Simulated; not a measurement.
Hs, 108 electrons, occupied as [Rn] 5f14 6d6 7s2. Method: scalar-relativistic Kohn-Sham, r2SCAN, spin-polarised, spherical densities, finite nucleus; open shells are filled with parallel spins first (spin-orbit coupling, left out, can overturn this in heavy ions); meta-GGA in the generalised Kohn-Sham scheme; Fermi nuclear charge, rms radius 5.97 fm (estimated from 0.836 A^(1/3) + 0.57 fm); computed with a radial shooting solver on a logarithmic mesh with Libxc functionals.

Normalised radial functions P(r) = r R(r), r in bohr:

| r | 6p down | 5f up |
|---|---|---|
| 0.0008759 | 0.0040 | 0.0000 |
| 0.001404 | 0.0082 | 0.0000 |
| 0.002251 | 0.0167 | 0.0000 |
| 0.003609 | 0.0334 | 0.0000 |
| 0.005787 | 0.0642 | 0.0001 |
| 0.009277 | 0.1151 | 0.0003 |
| 0.01487 | 0.1805 | 0.0018 |
| 0.02384 | 0.2153 | 0.0088 |
| 0.03853 | 0.1127 | 0.0395 |
| 0.06178 | -0.1638 | 0.1435 |
| 0.09904 | -0.2667 | 0.3914 |
| 0.1588 | 0.2005 | 0.6735 |
| 0.2546 | 0.2873 | 0.4411 |
| 0.4081 | -0.5153 | -0.5738 |
| 0.6543 | -0.0188 | -1.2362 |
| 1.049 | 1.0248 | -0.8323 |
| 1.682 | 0.6952 | -0.2627 |
| 2.696 | 0.1439 | -0.0379 |
| 4.357 | 0.0091 | -0.0018 |
| 6.985 | 0.0001 | 0.0000 |

6p down: eigenvalue -46.938 eV, 4 radial nodes at r = 0.0477, 0.135, 0.304, 0.659 bohr, <r> = 1.29 bohr, 90 % of the charge inside 1.85 bohr. 5f up: eigenvalue -43.724 eV, 1 radial node at r = 0.321 bohr, <r> = 0.803 bohr, 90 % of the charge inside 1.23 bohr.

Cost: the run behind this needed 0.3 s (wall time) on one thread (processor not recorded).
